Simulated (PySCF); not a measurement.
mer-W(CS)3(CO)3, C6O3S3W (singlet state).
Bonds: W1–C2, W1–C4, W1–C6, W1–C8, W1–C10, W1–C12, C2–S3, C4–S5, C6–S7, C8–O9, C10–O11, C12–O13.

The closed-shell ground state was solved at several levels (PySCF, density fitting, gas phase). Isolated species at its PBE0-D3(BJ)/def2-SVP geometry, gas phase. Atoms past krypton carry effective core potentials; spin–orbit coupling is left out.

```
                          level  basis functions  HOMO (eV)  LUMO (eV)  gap (eV)  dipole (D)
 PBE0/pcSseg-1 (def2-TZVP on W)              265      -6.60      -2.85      3.75        0.27
B3LYP/pcSseg-1 (def2-TZVP on W)              265      -6.40      -2.96      3.44        0.32
```

**Question.** Estimate the row for CAM-B3LYP/def2-SVPD, a basis of 305 functions; the other rows only guide the guess.

**Answer.** HOMO -7.45 eV, LUMO -1.93 eV, gap 5.52 eV, dipole 0.35 D.

**Question.** Over all these levels, which gives the widest orbital gap and which the narrowest?

**Answer.** CAM-B3LYP/def2-SVPD (range-separated hybrid) has the widest, 5.52 eV, and B3LYP/pcSseg-1 (def2-TZVP on W) (global hybrid, 20 % exact exchange) the narrowest, 3.44 eV. Functional and basis both differ between the two, so the spread mixes both effects.

**Question.** How far do the dipole and the HOMO energy spread over the levels?

**Answer.** The dipole runs from 0.27 to 0.35 D (mean 0.31 D) and the HOMO from -7.45 to -6.40 eV.

Wall time of the runs with 13 atoms in the input: B3LYP/pcSseg-1 W:def2-TZVP NMR shielding, 79 s; PBE0/pcSseg-1 W:def2-TZVP NMR shielding, 2.4 min; TDDFT CAM-B3LYP/def2-SVPD, 13 min. They ran on one thread of Arm Neoverse V1. This isn't a like-for-like benchmark. The hosts were shared with other jobs, which can slow a run.
